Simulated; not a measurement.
Fr LXV, configuration [Ar] 3d5.

Calculated with a radial shooting solver on a logarithmic mesh with Libxc functionals: scalar-relativistic Kohn-Sham, PBEsol, spin-polarised, spherical densities, finite nucleus; open shells are filled with parallel spins first (spin-orbit coupling, left out, can overturn this in heavy ions); Fermi nuclear charge, rms radius 5.6951 fm.

Energy parts (eV):
part                       energy
total                  -546350.08
kinetic                 643008.92
electron-nucleus      -1251457.88
Hartree                  68913.98
exchange-correlation     -6815.09

Orbitals (lengths in bohr, moments of r in powers of bohr; r(90%) holds 90 % of the orbital's charge):
orbital,occ.,eigenvalue (eV),r(90%),<r^2>
1s up,1,-105912.3,0.0273,0.0003057
1s down,1,-105911.7,0.0273,0.0003057
2s up,1,-23070.32,0.0965,0.004558
2s down,1,-23040.93,0.0964,0.004550
2p up,3,-20226.28,0.0928,0.003954
2p down,3,-20201.63,0.0927,0.003944
3s up,1,-8680.326,0.225,0.02713
3s down,1,-8645.382,0.225,0.02722
3p up,3,-7863.447,0.231,0.02783
3p down,3,-7828.976,0.231,0.02795
3d up,5,-7187.524,0.212,0.02227
3d down,0,-7144.064,0.213,0.02240
4s up,0,-4454.303,0.417,0.09848
4s down,0,-4441.749,0.418,0.09889
4p up,0,-4133.633,0.432,0.1045
4p down,0,-4121.475,0.433,0.1049

The highest occupied level is 3d up at -7187.5 eV. Summed over all electrons, <r^2> = 0.3664 bohr^2, which gives a Langevin (diamagnetic) susceptibility term of -0.29 x 10^-6 cm^3/mol. The electron density at the nucleus is 4.428e+06 e/bohr^3 (large components only). For comparison, the ionisation energy in NIST's Atomic Spectra Database is 7172 eV (theoretical). In exact Kohn-Sham theory the highest level is minus the ionisation energy, but local and semilocal functionals leave it too shallow, through self-interaction and a potential that decays too fast; potentials with the right tail come closer.

The run behind this needed 0.14 s of wall time on one thread (processor not recorded).
